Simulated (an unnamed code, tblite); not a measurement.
Cost and result up the ladder for Ti(C5H4Me)2(NCO)2 (C14H14N2O2Ti) (33 atoms). Total charge 0; singlet. Geometry: PBE-D4/def2-SVP.

Cartesian coordinates in Å:
```
Ti -0.2089 0.0564 -0.2095
C -0.4449 1.6040 1.6573
C 0.0004 3.0286 1.5481
C -1.7406 1.0778 1.3440
C -1.7356 -0.3202 1.5784
C -0.4269 -0.6816 2.0352
C 0.3499 0.5054 2.0986
H 1.0235 3.0920 1.1280
H 0.0155 3.5129 2.5475
H -0.6752 3.6183 0.9001
H -2.5824 1.6605 0.9514
H -2.5841 -0.9998 1.4403
H -0.0883 -1.6852 2.3178
H 1.4046 0.5637 2.3890
C 0.5915 -2.0863 -1.0201
C 1.8518 -2.7276 -0.5261
C -0.7161 -2.2634 -0.4856
C -1.6403 -1.5048 -1.2705
C -0.9055 -0.8899 -2.3235
C 0.4608 -1.2206 -2.1581
H 2.7440 -2.1191 -0.7692
H 1.9893 -3.7230 -1.0009
H 1.8300 -2.8856 0.5705
H -0.9683 -2.8912 0.3769
H -2.7229 -1.4314 -1.1127
H -1.3153 -0.2184 -3.0846
H 1.2902 -0.8481 -2.7706
N -0.7961 1.6139 -1.2428
C -1.1743 2.6749 -1.6895
O -1.5393 3.7166 -2.1416
N 1.7076 0.4806 -0.2621
C 2.9107 0.5883 -0.3616
O 4.0951 0.7024 -0.4542
```

The unnamed code on 2 threads of AMD EPYC 7R13 on a shared host and a share (18 GiB) of an NVIDIA H100 80GB HBM3; xTB runs through tblite. Times are rough, summed over both states, and most runs start from the orbitals of an earlier one. PBE0-D4/def2-TZVP serves as the yardstick here, not as an exact answer. The other state is a triplet.

The xTB rows come from tblite. Single mean-field runs in def2-TZVP are fitted with def2-universal-jkfit.

xTB has no spin-polarisation term.

| level | functions | wall time |
| --- | --- | --- |
| GFN2-xTB | 95 | – |
| GFN1-xTB | 109 | – |
| PBE-D4/def2-TZVP | 687 | 12 s |
| PBE0-D4/def2-TZVP | 687 | 16 s |
| r2SCAN-D4/def2-TZVP (with forces) | 687 | 19 s |

Question: Estimate what each level gives for the vertical triplet (eV).

Answer: 
```json
{"level": "GFN2-xTB", "vertical triplet (eV)": "1.98", "difference from PBE0-D4/def2-TZVP (eV)": "-0.28"}
{"level": "GFN1-xTB", "vertical triplet (eV)": "1.62", "difference from PBE0-D4/def2-TZVP (eV)": "-0.65"}
{"level": "PBE-D4/def2-TZVP", "vertical triplet (eV)": "2.30", "difference from PBE0-D4/def2-TZVP (eV)": "0.03"}
{"level": "PBE0-D4/def2-TZVP", "vertical triplet (eV)": "2.26", "difference from PBE0-D4/def2-TZVP (eV)": "0.00"}
{"level": "r2SCAN-D4/def2-TZVP (with forces)", "vertical triplet (eV)": "2.27", "difference from PBE0-D4/def2-TZVP (eV)": "0.01"}
```
